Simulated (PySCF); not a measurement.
Compound: C4H5FSi.
SMILES with atom numbers: `[CH:1]#[C:2][SiH2:3]/[CH:4]=[CH:5]\[F:6]` (hydrogens: H7 on C1; H8, H9 on Si3; H10 on C4; H11 on C5)

Method: PySCF 2.14.0, PBE0-D3(BJ)/def2-SVP geometry optimisation, gas phase; density fitting, grid level 1; the optimiser is geomeTRIC in internal coordinates, started from a GFN2-xTB structure with every atom displaced at random (about 0.01 Å).

At the end of the run (lengths in Å): C1–H7 1.076, Si3–H9 1.492, C2–Si3 1.837, C5–F6 1.333, Si3–H8 1.492, Si3–C4 1.870, C4=C5 1.330, C2–Si3–C4 108.3°, Si3–C4–C5 122.8°, C1–C2–Si3 179.9°, C4–C5–F6 121.9°, C2–Si3–C4–C5 179°, Si3–C4–C5–F6 0°.

**Question.** These geometries were met on the way; a selection of coordinates is given. Order them by energy above the end point, lowest first.
A. C1–H7 1.076, Si3–H9 1.494, C2–Si3 1.835, C5–F6 1.333, Si3–H8 1.493, Si3–C4 1.870, C4=C5 1.329, C2–Si3–C4 108.6°, Si3–C4–C5 122.9°, C1–C2–Si3 178.8°, C4–C5–F6 121.7°, C2–Si3–C4–C5 179°, Si3–C4–C5–F6 0°
B. C1–H7 1.031, Si3–H9 1.451, C2–Si3 1.865, C5–F6 1.360, Si3–H8 1.469, Si3–C4 1.848, C4=C5 1.351, C2–Si3–C4 104.5°, Si3–C4–C5 123.1°, C1–C2–Si3 179.8°, C4–C5–F6 120.8°, C2–Si3–C4–C5 178°, Si3–C4–C5–F6 -1°
C. C1–H7 1.076, Si3–H9 1.481, C2–Si3 1.850, C5–F6 1.337, Si3–H8 1.485, Si3–C4 1.864, C4=C5 1.332, C2–Si3–C4 109.0°, Si3–C4–C5 120.2°, C1–C2–Si3 178.0°, C4–C5–F6 120.9°, C2–Si3–C4–C5 179°, Si3–C4–C5–F6 0°

**Answer.** A (0.001 eV), C (0.012 eV), B (0.152 eV).

```json
{"step": "4", "E above end (eV)": "0.001", "rms distance from the end, all atoms (Å)": "0.013", "largest force (eV/Å)": "0.082", "rms shift of all bonds from the end (Å)": "0.001"}
{"step": "1", "E above end (eV)": "0.012", "rms distance from the end, all atoms (Å)": "0.059", "largest force (eV/Å)": "0.600", "rms shift of all bonds from the end (Å)": "0.006"}
{"step": "0", "E above end (eV)": "0.152", "rms distance from the end, all atoms (Å)": "0.045", "largest force (eV/Å)": "3.992", "rms shift of all bonds from the end (Å)": "0.027"}
```

Rows stand in the order of the answer.

The PBE0-D3(BJ)/def2-SVP geometry optimisation behind this (11 atoms in its input) needed 37 s (wall time) on one thread of Arm Neoverse V1, with a peak memory of 0.45 GiB. The host was shared with other jobs, which can slow a run.
